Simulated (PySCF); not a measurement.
Someone meant to run HF/3-21G (PySCF) on H2Te, charge +1, doublet, geometry from GFN2-xTB (a state made from the parent by changing its charge; the spin is typed, not shown lowest) (all electrons, no relativity).

Here is a job for PySCF.
```python
from pyscf import gto, scf

mol = gto.M(
    atom='''
Te   -0.00025533    0.04223806    0.00196862
H    -1.17931590   -1.10419009   -0.07625629
H     1.19259301   -1.09218903   -0.02611171
''',
    basis='3-21g',
    charge=1,
    spin=1,
    verbose=5,
)

mf = scf.UHF(mol)
mf.max_cycle = 2
mf.kernel()
```

What the program printed (banner, timings and long lists left out):

```
 -3.08871529e+01 -2.25688962e+01 -2.25686816e+01 -2.25685146e+01
 -2.25684746e+01 -2.25684472e+01 -6.74080610e+00 -4.95704940e+00
 -4.95669570e+00 -4.95246354e+00 -2.13518596e+00 -2.13018636e+00
 -2.12844736e+00 -2.12783965e+00 -2.12764951e+00 -8.96544447e-01
 -5.01020063e-01 -4.10151281e-01 -2.76972782e-01  2.81964589e-02
  1.10443682e-01  3.98047713e-01  4.19603821e-01  4.29086910e-01
  4.45364525e-01  1.18982149e+00  1.22287949e+00]
  beta  mo_energy =
[-1.12453567e+03 -1.72188048e+02 -1.60817600e+02 -1.60817584e+02
 -1.60817471e+02 -3.57977897e+01 -3.08875911e+01 -3.08875428e+01
 -3.08871529e+01 -2.25688962e+01 -2.25686816e+01 -2.25685146e+01
 -2.25684746e+01 -2.25684472e+01 -6.74080610e+00 -4.95704940e+00
 -4.95669570e+00 -4.95246354e+00 -2.13518596e+00 -2.13018636e+00
 -2.12844736e+00 -2.12783965e+00 -2.12764951e+00 -8.96544447e-01
 -5.01020063e-01 -4.10151281e-01 -2.76972782e-01  2.81964589e-02
  1.10443682e-01  3.98047713e-01  4.19603821e-01  4.29086910e-01
  4.45364525e-01  1.18982149e+00  1.22287949e+00]
multiplicity <S^2> = 0.75  2S+1 = 2
E1 = -9113.758841149709  E2 = 2496.6029816050996  Ecoul = 2665.6386325899643  Exc = -169.0356509848648
cycle= 1 E= -6583.50547824646  delta_E= -15.9  |g|= 0.149  |ddm|=  1.3
  alpha mo_energy =
[-1.12439253e+03 -1.72280275e+02 -1.60832968e+02 -1.60830825e+02
 -1.60830635e+02 -3.60315910e+01 -3.11010445e+01 -3.10972828e+01
 -3.10962761e+01 -2.27711888e+01 -2.27707561e+01 -2.27698451e+01
 -2.27684290e+01 -2.27681381e+01 -7.03993777e+00 -5.26165337e+00
 -5.25555661e+00 -5.25155064e+00 -2.44151050e+00 -2.44014916e+00
 -2.43664818e+00 -2.43639508e+00 -2.43268101e+00 -1.15551010e+00
 -8.20195793e-01 -7.29873132e-01 -6.68940602e-01 -1.67193471e-01
 -1.04660156e-01  1.36319370e-01  1.89318068e-01  1.97413484e-01
  2.15775605e-01  9.24453109e-01  9.57868498e-01]
  beta  mo_energy =
[-1.12439103e+03 -1.72279200e+02 -1.60830305e+02 -1.60830115e+02
 -1.60828463e+02 -3.60296458e+01 -3.10963886e+01 -3.10953820e+01
 -3.10938970e+01 -2.27688577e+01 -2.27687714e+01 -2.27680157e+01
 -2.27678603e+01 -2.27675492e+01 -7.03392461e+00 -5.25344263e+00
 -5.24943734e+00 -5.24498452e+00 -2.43514523e+00 -2.43384625e+00
 -2.43263912e+00 -2.42936257e+00 -2.42888376e+00 -1.09478084e+00
 -8.07326290e-01 -7.00516754e-01 -3.05046068e-01 -1.55218225e-01
 -8.27407138e-02  1.62314939e-01  1.95593740e-01  2.26643151e-01
  2.40542565e-01  9.27835793e-01  9.60630978e-01]
multiplicity <S^2> = 0.75154277  2S+1 = 2.0015422
E1 = -9116.431617703427  E2 = 2499.2536964944584  Ecoul = 2668.377490567909  Exc = -169.12379407345043
cycle= 2 E= -6583.52753991082  delta_E= -0.0221  |g|= 0.0266  |ddm|= 0.378
SCF not converged.
SCF energy = -6583.52753991082 after 2 cycles  <S^2> = 0.75154277  2S+1 = 2.0015422
```

Q: Diagnose this run.

A: max_cycle is too small for the SCF. The run doesn't converge: `SCF not converged.`. Mend: leave the default of 50.
```diff
 mf = scf.UHF(mol)
-mf.max_cycle = 2
 mf.kernel()
```
The mended run converges to -6583.52886 Eh.
